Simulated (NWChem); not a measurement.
|  | SMILES | formula | geometry optimised at |
|---|---|---|---|
| A | [NH]=[Nb]([OH])([OH])[F] | NbNH3O2F | PBE0/def2-SVP |
| B | [Si]([SiH3])I | Si2H3I, singlet | PBE0/def2-SVP |
| C | F/C=C\I | C2H2FI | PBE-D3(BJ)/def2-SVP |
| D | [CH3][Sn][I] | CH3ISn, singlet | PBE0/def2-SVP |

Rank by dipole moment, lowest first, as NWChem gives it at PBE0/3-21G, non-relativistic. Flexible species stand in one conformer each, which need not be the lowest.

B (0.84 D), C (1.95 D), D (3.20 D), A (3.67 D)
